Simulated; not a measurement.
All-electron atom: neutral protactinium in [Rn] 5f2 6d1 7s2. Calculated with a radial shooting solver on a logarithmic mesh with Libxc functionals: Dirac Kohn-Sham, PBE, spin-unpolarised, spherical densities, finite nucleus; open shells fill j = l - 1/2 first; Fermi nuclear charge, rms radius 5.6995 fm.

Unscreened Slater integrals over Kohn-Sham orbitals (cm^-1). Large and small components are both included. Empty in this configuration: 6d5/2.

\begin{tabular}{lr}
integral & value \\ \hline
F0(5f5/2,5f5/2) & 127190 \\
F2(5f5/2,5f5/2) & 60917 \\
F4(5f5/2,5f5/2) & 38987 \\
F0(5f5/2,6d3/2) & 76629 \\
F2(5f5/2,6d3/2) & 26315 \\
G1(5f5/2,6d3/2) & 19815 \\
G3(5f5/2,6d3/2) & 13485 \\
F0(5f5/2,7s1/2) & 59572 \\
G3(5f5/2,7s1/2) & 4887.2 \\
F0(5f5/2,6p3/2) & 110110 \\
F2(5f5/2,6p3/2) & 50468 \\
G2(5f5/2,6p3/2) & 36946 \\
G4(5f5/2,6p3/2) & 26530 \\
F0(5f5/2,6d5/2) & 72677 \\
F2(5f5/2,6d5/2) & 23723 \\
F4(5f5/2,6d5/2) & 12830 \\
G1(5f5/2,6d5/2) & 17037 \\
G3(5f5/2,6d5/2) & 11675 \\
G5(5f5/2,6d5/2) & 8501.4 \\
F0(6d3/2,6d3/2) & 61604 \\
F2(6d3/2,6d3/2) & 31234 \\
F0(6d3/2,7s1/2) & 52443 \\
G2(6d3/2,7s1/2) & 20342 \\
F0(6d3/2,6p3/2) & 74477 \\
F2(6d3/2,6p3/2) & 33668 \\
G1(6d3/2,6p3/2) & 36810 \\
G3(6d3/2,6p3/2) & 22761 \\
F0(6d3/2,6d5/2) & 59551 \\
F2(6d3/2,6d5/2) & 30027 \\
G2(6d3/2,6d5/2) & 29957 \\
G4(6d3/2,6d5/2) & 19457 \\
F0(7s1/2,7s1/2) & 47584 \\
F0(7s1/2,6p3/2) & 58503 \\
G1(7s1/2,6p3/2) & 6396.5 \\
F0(7s1/2,6d5/2) & 51282 \\
G2(7s1/2,6d5/2) & 21356 \\
F0(6p3/2,6p3/2) & 101920 \\
F2(6p3/2,6p3/2) & 55569 \\
F0(6p3/2,6d5/2) & 70900 \\
F2(6p3/2,6d5/2) & 30653 \\
G1(6p3/2,6d5/2) & 31848 \\
G3(6p3/2,6d5/2) & 19731 \\
F0(6d5/2,6d5/2) & 57690 \\
F2(6d5/2,6d5/2) & 29067 \\
F4(6d5/2,6d5/2) & 18842 \\
\end{tabular}

Cost: the calculation behind this took 4.3 s of wall time on one thread of AMD EPYC 7R43. The host was shared with other jobs, which can slow a run.
